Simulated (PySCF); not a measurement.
Problem. What does the PBE0-D3(BJ)/def2-SVP structure of Te(vinyl)2, `C([Te]C=C)=C` look like in three dimensions?

Solution. 
Z-matrix in Å and degrees, rows numbered from 1:
```
Te
C   1  2.1018
C   2  1.3333  1  125.38
H   2  1.0963  1  113.63  3   178.80
H   3  1.0943  2  122.93  1    -1.33
H   3  1.0944  2  120.36  1   178.62
C   1  2.1025  2   94.08  3   172.18
C   7  1.3333  1  125.39  2  -179.07
H   7  1.0962  1  113.57  2     1.18
H   8  1.0943  7  123.09  1     0.32
H   8  1.0943  7  120.28  1  -179.65
```

Te1 (tellurium bonded to 2 C) is bent (angle 94.1°). Of the pairs four or more bonds apart, H4···H9 is among the closest relative to their van der Waals radii: 2.36 Å, 98 % of the sum of Bondi's values.

Computed, not measured: PBE0-D3(BJ)/def2-SVP geometry optimisation, gas phase, def2 core potentials past Kr (PySCF).

Point group: near Cs, missed by 0.19 Å at most; the miss may be what the optimiser left on a soft mode. No PBE0-D3(BJ)/def2-SVP frequencies stand behind this structure, so it isn't proved a minimum. One conformer, not necessarily the lowest (C7–Te1–C2–C3 172°, C2–Te1–C7–C8 -179°, Te1–C2–C3–H -1° and 179°, Te1–C7–C8–H 0° and 180°).

On an AMD EPYC 9B45 with one thread, shared host, this took 22 s of wall time and 0.43 GiB of memory at its peak. These figures are those of the optimisation.
